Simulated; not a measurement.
Values are calculated unless marked as measured or tabulated.
The lawrencium ion Lr3+, [Rn] 5f14. Code: a radial shooting solver on a logarithmic mesh with Libxc functionals. Model: non-relativistic Kohn-Sham, exchange-only LDA, spin-polarised, spherical densities, point nucleus. Every spin shell is full or empty, so the densities are truly spherical. Functionals are evaluated on that one density, not self-consistently. Rank these exchange functionals by their error against the exact value of the orbitals, and give that value: LDA, B88, PBEsol, revPBE, PW86, SOGGA, TPSS, revTPSS, SCAN, r2SCAN, MS2.

Answer. Exact: -519.140 hartree. From best to worst, with 100 (|E| - |E exact|)/|E exact| (equal figures are ties): SCAN +0.01, B88 +0.08, r2SCAN -0.22, revPBE -0.23, PW86 -0.45, TPSS -0.46, MS2 -0.66, revTPSS -0.86, PBEsol -1.59, SOGGA -1.60, LDA -3.36.

Time and hardware: the calculation behind this took 0.31 s on one thread (processor not recorded).
